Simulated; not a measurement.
`C[B]([GeH3])[AlH][F]` + dimethylamine → `C[N](C)[AlH][F]` + `C[BH][GeH3]` at 298.15 K and 1 bar (cleavage of the Al–B bond).

Gas-phase electronic energies from the program, PBE0-D4/def2-TZVP geometries. CBS: MP2 limit from def2 TZ/QZ plus the TZ coupled-cluster correction, frozen cores. For Ge outer-core shells are correlated without core-valence functions, which leaves a few kJ/mol of doubt a bond. Scalar relativity is left out up to krypton. Each species was taken in one conformer, which may not be the lowest.

```csv
species,CCSD(T)/CBS energy (Eh),H − E (kJ/mol),S (J/(mol·K))
`C[B]([GeH3])[AlH][F]`,-2485.01821,216.9,415.2
`CNC`,-135.00321,256.9,271.4
`C[N](C)[AlH][F]`,-476.92428,262.6,343.7
`C[BH][GeH3]`,-2143.14307,205.1,327.2
```

H − E and S are ideal-gas, rigid-rotor, harmonic terms from PBE0-D4/def2-TZVP, for one conformer and one mirror image of each species. 1 Eh = 2625.50 kJ/mol, R = 8.31446 J/(mol·K).

**Question.** By hand: ΔE, ΔH, ΔS and ΔG.

**Answer.** ΔE = (-476.92428) + (-2143.14307) − (-2485.01821) − (-135.00321) = -0.04593 Eh = -120.6 kJ/mol. Δ(H − E) = 262.6 + 205.1 − 216.9 − 256.9 = -6.1, so ΔH = -126.7 kJ/mol. ΔS = 343.7 + 327.2 − 415.2 − 271.4 = -15.7 J/(mol·K). ΔG = -126.7 − 298.15 × (-15.7)/1000 = -122.0 kJ/mol.

**Question.** By hand: the equilibrium constant, and the temperature at which ΔG would vanish if ΔH and ΔS stayed fixed.

**Answer.** log₁₀ K = −ΔG/(RT ln 10) = 21.4. ΔG = 0 at ΔH/ΔS = 8070 K, far beyond where these terms or the molecules hold.

ΔH outweighs TΔS. A doubt of 5 kJ/mol in ΔE shifts log₁₀ K by 0.9 here. Other conformers and mirror images would add mixing entropy, several J/(mol·K) or more a flexible species. Modes under 60 cm⁻¹, often nearly free rotors, make the harmonic entropy too high. These are equilibria of isolated gas molecules and say nothing of rates. Largest T1 diagnostic: 0.013 (customary marks: 0.02 for closed shells, 0.045 for open ones).

Wall times of runs on species here (10 to 12 atoms): PBE0-D4/def2-TZVP relaxation (4 runs), 12 to 54 s each; PBE0-D4/def2-TZVP vibrational analysis (4 runs), 67 s to 4.2 min each. They ran on 2 to 4 threads of Arm Neoverse V1 or Arm Neoverse V2 (where recorded). Some hosts were shared, and the program was a development build.
